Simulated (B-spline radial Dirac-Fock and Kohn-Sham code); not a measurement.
## No⁵⁺: M4-N45N45 lines in intermediate coupling

System: No⁵⁺ in the configuration 1s2 2s2 2p6 3s2 3p6 3d10 4s2 4p6 4d10 4f14 5s2 5p6 5d10 5f11 6s2 6p6.

Input file task.json (cfg lists n, l and occupation; rrms is the nuclear radius in fm):

```json
{"items": [{
  "Z": 102,
  "q": 5,
  "cfg": [[1, 0, 2], [2, 0, 2], [2, 1, 6], [3, 0, 2], [3, 1, 6], [3, 2, 10], [4, 0, 2], [4, 1, 6], [4, 2, 10], [4, 3, 14], [5, 0, 2], [5, 1, 6], [5, 2, 10], [5, 3, 11], [6, 0, 2], [6, 1, 6]],
  "A": 259,
  "rrms": 5.8989,
  "do": ["binding", "quiet", "double"]
}]}
```

Launch: `python xray_run.py task.json out`

These are calculated numbers from a B-spline atomic structure program; the model is Dirac-Fock ΔSCF + Breit + QED. The two-hole levels come from diagonalising the Coulomb interaction among the jj configurations; intensities are independent-particle Coulomb rates. Kinetic energies are from the vacuum level. Correlation and solid-state effects are left out. Open outer shells are spectators and are not coupled to the holes.

```tsv
kinetic energy (eV)	J	leading jj holes (weight)	leading LS term (weight)	intensity (%)
2595.9	0	N4N4 (1.00)	³P0 (0.54)	8.5
2609.6	2	N4N4 (1.00)	³F2 (0.63)	25.8
2678.1	4	N4N5 (1.00)	¹G4 (0.84)	28.7
2678.9	1	N4N5 (1.00)	³P1 (1.00)	8.9
2681.3	2	N4N5 (1.00)	³P2 (0.51)	13.3
2686.8	3	N4N5 (1.00)	³F3 (1.00)	14.3
2743.0	0	N5N5 (1.00)	¹S0 (0.54)	0.1
2754.7	2	N5N5 (1.00)	¹D2 (0.48)	0.4
2759.5	4	N5N5 (1.00)	³F4 (0.84)	0.2
```

The strongest line, by its leading LS label ¹G4, lies at 2678.1 eV. The mean weight of the leading component is 1.00 in jj and 0.71 in LS coupling, so jj labels describe these levels better.

Run: 96 s of CPU time on 1 thread of Neoverse-N1 (shared host), peak memory 0.64 GiB.
